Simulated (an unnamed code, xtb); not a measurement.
System: sum formula GaH₂Cl, charge 0, multiplicity 1. SMILES: [GaH2][Cl]

Atoms: Cl1, Ga2, H3, H4. Bonds: Cl1-Ga2, Ga2-H3, Ga2-H4.

Optimised bond lengths (Å) and angles (degrees) at several levels: GFN-FF with xtb; GFN1-xTB with xtb; GFN2-xTB with xtb; SVWN5/def2-TZVP with the unnamed code; PBE/def2-TZVP with the unnamed code; PBE0/def2-TZVP with the unnamed code; MP2/def2-TZVP (frozen core, with the Ga 3d shell also frozen) with the unnamed code.

```json
[
 {"coordinate": "Cl1-Ga2", "GFN-FF": "2.144", "GFN1-xTB": "2.149", "GFN2-xTB": "2.069", "SVWN5/def2-TZVP": "2.129", "PBE/def2-TZVP": "2.166", "PBE0/def2-TZVP": "2.149", "MP2/def2-TZVP": "[?]"},
 {"coordinate": "Ga2-H3", "GFN-FF": "1.574", "GFN1-xTB": "1.531", "GFN2-xTB": "1.564", "SVWN5/def2-TZVP": "1.554", "PBE/def2-TZVP": "1.565", "PBE0/def2-TZVP": "1.556", "MP2/def2-TZVP": "[?]"},
 {"coordinate": "Cl1-Ga2-H3", "GFN-FF": "119.3", "GFN1-xTB": "116.3", "GFN2-xTB": "121.1", "SVWN5/def2-TZVP": "114.6", "PBE/def2-TZVP": "114.8", "PBE0/def2-TZVP": "115.2", "MP2/def2-TZVP": "[?]"},
 {"coordinate": "H3-Ga2-H4", "GFN-FF": "121.4", "GFN1-xTB": "127.4", "GFN2-xTB": "117.7", "SVWN5/def2-TZVP": "130.9", "PBE/def2-TZVP": "130.3", "PBE0/def2-TZVP": "129.6", "MP2/def2-TZVP": "[?]"}
]
```

### Question
Complete the blanks.

### Answer

- Cl1-Ga2, MP2/def2-TZVP: 2.165
- Ga2-H3, MP2/def2-TZVP: 1.567
- Cl1-Ga2-H3, MP2/def2-TZVP: 115.7
- H3-Ga2-H4, MP2/def2-TZVP: 128.7
